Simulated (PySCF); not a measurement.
Molecule: `CC(=O)c1ccoc1`, C₆H₆O₂.

Geometry:
```csv
atom,x (Å),y (Å),z (Å)
C1,-2.094,-0.243,-0.486
C2,-1.163,0.726,0.197
O3,-1.562,1.746,0.715
C4,0.274,0.376,0.208
C5,0.959,-0.758,-0.350
C6,2.273,-0.582,-0.050
O7,2.448,0.565,0.647
C8,1.249,1.137,0.799
H9,-2.024,-1.239,-0.020
H10,-1.818,-0.360,-1.546
H11,-3.124,0.129,-0.412
H12,0.528,-1.590,-0.902
H13,3.171,-1.160,-0.253
H14,1.206,2.078,1.342
```

Geometry PBE0-D3(BJ)/def2-SVP throughout; GIAO in PySCF 2.14.0 with density-fitted response routines, gas phase, one conformer, non-relativistic; equivalent atoms averaged; basis pcSseg-1.

For orientation, BP86 gives these shifts δ (against TMS, H2O at the same level): C2 190.4, C8 148.2, C6 144.5, C5 113.2, C1 30.5, O3 628.4, O7 313.1, H12 6.54, H9/H10/H11 2.39 ppm.

A run gave: C2 179.0, C8 141.1, C6 137.7, C5 105.6, C1 28.7, O3 584.4, O7 299.0, H12 6.43, H9/H10/H11 2.33 ppm (shifts δ (against TMS, H2O at the same level)).

Problem. Which functional was used in that run?
A. PBE0
B. CAM-B3LYP
C. KT2
D. B3LYP

Solution. C. O3 tells them apart best: KT2 gives 584.4, PBE0 gives 638.7, CAM-B3LYP gives 646.4, B3LYP gives 639.4 ppm.

Wall time of the runs with 14 atoms in the input: B3LYP/pcSseg-1 NMR shielding, 18 s; PBE0/pcSseg-1 NMR shielding, 20 s; CAM-B3LYP/pcSseg-1 NMR shielding, 23 s; KT2/pcSseg-1 NMR shielding, 24 s; BP86/pcSseg-1 NMR shielding, 29 s. They ran on one thread (processor not recorded). Each time covers all that its run computed.
